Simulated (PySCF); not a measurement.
Dipole moment and polarisability of Ga(NHMe2)F3

Ga(NHMe2)F3, C2H7F3GaN.
Structure used (PBE0-D3(BJ)/def2-SVP), in Å, numbered top down from 1:
```
atom  x, y, z in Å
Ga1    0.1124    0.2309   -1.7445
N2     0.1784    0.3432    0.2905
C3     0.9945   -0.7636    0.8086
C4    -1.1937    0.3666    0.8166
H5     0.6371    1.2284    0.5149
H6     2.0045   -0.6867    0.3849
H7     0.5492   -1.7095    0.4716
H8     1.0435   -0.7469    1.9087
H9    -1.2023    0.4256    1.9162
H10   -1.7237    1.2258    0.3852
H11   -1.7038   -0.5515    0.4942
F12    1.8200    0.3409   -2.1473
F13   -0.9028    1.6091   -2.1456
F14   -0.6326   -1.3562   -1.9107
```

Level: PBE0/def2-SVPD (PySCF), static field, nuclei fixed, core orbitals frozen in the response. The polarisability tensor in these axes (au):

```
x   58.05 -2.50 -0.89
y   -2.50 54.42 -1.82
z   -0.89 -1.82 59.85
```

Task: What are the eigenvalues, a third of the trace, and Δα (Δα² = ½Σ(αi − αj)² over the three pairs)?

Result: Principal values 52.58, 59.33 and 60.42 au; mean 57.44 au = 8.51 Å³ = 9.47 × 10⁻⁴⁰ C²·m²/J; Δα = 7.35 au (13 % of the mean).

Task: What is the dipole moment, and where does it point?

Result: (0.11, 0.18, 6.59) D, 6.60 D in size, pointing from the negative to the positive side. Measured along this direction, the outermost atoms are F13 and F12 at the negative end and H9 and H8 at the positive end.

Task: What would n − 1 = 2πNα be for an ideal gas of these molecules at 350 K and 1 atm, electronic part alone?

Result: N = p/kT = 2.0968 × 10¹⁹ cm⁻³, so n − 1 = 2π × N × 8.51 × 10⁻²⁴ cm³ = 1121 × 10⁻⁶ at long wavelengths.

Task: What depolarisation ratio follows for Rayleigh scattering of linearly polarised light, taking the static tensor?

Result: ρ = 3Δα²/(45ᾱ² + 4Δα²) = 162.1/(148485 + 216.1) = 0.00109.

Task: Estimate the molar refractivity from the static electronic polarisability.

Result: Lorentz–Lorenz: R = (4π/3)N_A α = 2.5225 cm³/(mol·Å³) × 8.51 Å³ = 21.5 cm³/mol, in the limit of long wavelengths.

Task: Find the Langevin capture rate constant for NO+ (29.998 u) meeting this molecule (170.979 u), k = 2.342 × 10⁻⁹ cm³/s × √(α in Å³ / reduced mass in u).

Result: The reduced mass is 25.52 u, so k = 1.35 × 10⁻⁹ cm³/s. The formula leaves out the permanent dipole, which adds to the capture rate.

Geometry: PBE0-D3(BJ)/def2-SVP; no solvent, vibrations or thermal averaging. The calculation is non-relativistic, for gallium too.

The run behind these numbers computed excited states as well. Time: 70 s (with the writing of density and orbital grids); peak memory 0.95 GiB. Hardware: one thread of an Arm Neoverse V1, no GPU, shared host.
